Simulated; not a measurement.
Task: The protactinium ion Pa5+ is in [Rn]. All-electron calculation, Dirac Kohn-Sham, relativistic LDA (MacDonald-Vosko exchange, VWN5 correlation), spin-unpolarised, spherical densities, finite nucleus; Fermi nuclear charge, rms radius of each element as measured or else 0.836 A^(1/3) + 0.57 fm. Program: a radial shooting solver on a logarithmic mesh with Libxc functionals. Sub-shells are occupied by j as written (lower j first in brackets). One electron is removed from 5d5/2, 6p1/2, 6p3/2, 6s1/2 in turn, with full relaxation. Which removal costs least, and what does each cost?

Result: 6p3/2 73.720 eV; 6p1/2 84.211 eV; 6s1/2 102.82 eV; 5d5/2 154.55 eV. The 6p3/2 electron leaves first.

Timing: 5 timed runs behind this took 0.21 to 0.22 s of wall time each (median 0.22 s), on one thread (processor not recorded).
